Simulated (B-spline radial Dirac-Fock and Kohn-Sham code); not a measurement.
## X-ray scattering factor of Pu¹⁰⁺

System: Pu¹⁰⁺, configuration [Xe] 4f14 5d10 5f2 6s2 6p2.

Level of theory: configuration-average Dirac-Fock orbitals; a radial B-spline solver. f₀ is the Fourier transform of the spherical electron density, S the Waller-Hartree incoherent function, and s = sin θ/λ. The electron scattering factor follows from the Mott-Bethe formula f_e = 0.023934 Å⁻¹·(Z − f₀)/s².

```
s (Å⁻¹)      f₀       S  f_e (Å)
      0  84.000   0.000        –
   0.08  82.721   1.239   42.179
   0.09  82.391   1.548   34.303
   0.11  81.628   2.246   24.471
   0.13  80.740   3.031   18.780
   0.16  79.199   4.328   13.838
   0.19  77.450   5.707   10.972
   0.22  75.543   7.116    9.127
   0.27  72.140   9.427    7.177
   0.32  68.622  11.622    5.932
   0.38  64.457  14.088    4.897
   0.45  59.877  16.791    4.033
   0.53  55.143  19.735    3.311
   0.64  49.517  23.595    2.599
   0.76  44.386  27.548    2.056
    0.9  39.440  31.797    1.612
   1.07  34.532  36.373    1.243
   1.27  29.784  40.820    0.953
   1.51  25.076  45.082    0.723
    1.8  20.623  49.386    0.542
   2.14  17.034  53.800    0.402
   2.55  14.435  58.438    0.293
   3.03  12.487  62.868    0.212
```

f₀ starts at the number of electrons, 84, and has fallen to half at s ≈ 0.83 Å⁻¹. The sum of ⟨r²⟩ over the electrons is 27.71 bohr². For an ion f_e diverges as s goes to zero, because of the net charge.

Values without a named source are computed, but for edge energies of neutral atoms, which are taken from tables.
